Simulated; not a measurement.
## Relative stability

The two ends of one reaction step of C₂H₈Cl₃Si₂, doublet (PBE0-D4/def2-TZVP).

A:

```xyz
15
angstrom
H 0.8716 -0.6041 0.7173
Si -0.2600 -1.1202 -0.1323
C 0.2409 -0.9940 -1.9275
C -1.8048 -0.1427 0.2471
Si 1.8337 1.5217 1.5979
Cl 0.2967 1.5724 2.9497
Cl 1.2158 2.4341 -0.1344
Cl 3.4015 2.6029 2.3603
H -0.4463 -2.5482 0.2518
H -0.5470 -1.3838 -2.5770
H 0.4257 0.0466 -2.2038
H 1.1516 -1.5646 -2.1225
H -1.6633 0.9146 0.0123
H -2.6472 -0.5133 -0.3428
H -2.0690 -0.2216 1.3037
```

B:

```
atom    x (Å)    y (Å)    z (Å)
  H1   2.4109   0.1112   1.2082
 Si2  -0.3806  -1.0399  -0.1381
  C3   0.1826  -1.0405  -1.9256
  C4  -1.9944  -0.1234   0.1102
 Si5   1.7890   1.3919   1.5606
 Cl6   0.2956   1.1353   2.9147
 Cl7   1.0705   2.3266  -0.1007
 Cl8   3.2002   2.6015   2.3948
  H9  -0.4773  -2.4360   0.3855
 H10  -0.5636  -1.5237  -2.5650
 H11   0.3278  -0.0196  -2.2852
 H12   1.1249  -1.5800  -2.0403
 H13  -1.8955   0.9223  -0.1891
 H14  -2.7916  -0.5765  -0.4884
 H15  -2.2985  -0.1493   1.1582
```

Computed with an electronic-structure code (basis: def2-TZVPP); correlated methods freeze the cores; orbitals are unrestricted. B3LYP uses VWN-RPA correlation.

Which structure is lower at CCSD(T), and by how much? (Judge from chemistry; the value comes from the calculation.)

By the calculation: A, by 3.5 kJ/mol (electronic energy, against the other); a gap this small isn't resolved in one triple-zeta basis. By their contacts, A is a complex of SiCl₃ ([Cl][Si]([Cl])[Cl]) + C₂H₈Si (C[SiH2]C) and B is a complex of SiHCl₃ ([Cl][SiH]([Cl])[Cl]) + C₂H₇Si ([CH3][SiH][CH3]).

Do the other methods give the same order? (Judge from chemistry; the calculation decides.)

By the calculation: Not all: HF gives the other order.

| method | E(B) − E(A) (kJ/mol) |
| --- | --- |
| SPW92 | 15.3 |
| PBE-D4 | 12.3 |
| BLYP-D4 | 15.5 |
| r2SCAN-D4 | 9.0 |
| B97M-V | 11.9 |
| PBE0-D4 | 6.7 |
| B3LYP-D4 | 11.0 |
| r2SCAN0-D4 | 6.2 |
| BHLYP-D4 | 5.6 |
| CAM-B3LYP-D4 | 8.0 |
| wB97X-V | 6.0 |
| wB97M-V | 8.7 |
| B2PLYP | 8.9 |
| PBE-QIDH | 3.0 |
| RPA on PBE | 5.7 |
| HF | -1.1 |
| MP2 | 1.9 |
| CCSD | 2.0 |
| CCSD(T) | 3.5 |

No T1 diagnostic of these runs exceeds 0.012. ⟨S²⟩ of the unrestricted Hartree–Fock references: 0.75 to 0.76 (a pure state has 0.75).

Labels in which every atom is bracketed show which atoms are joined, not bond orders.

For scale, one of the runs: CCSD(T)/def2-TZVPP, 384 basis functions, launched by `dft run in.yaml --threads 4 --pin off --events-out ev --progress --plain --max-ram 66560MiB --backend cuda --devices 0, --max-vram 37GiB`. Hardware: 4 CPU threads of an AMD EPYC 7R13 and a share of one NVIDIA H100, shared host. Wall time 43 s; peak host memory 1.6 GiB.
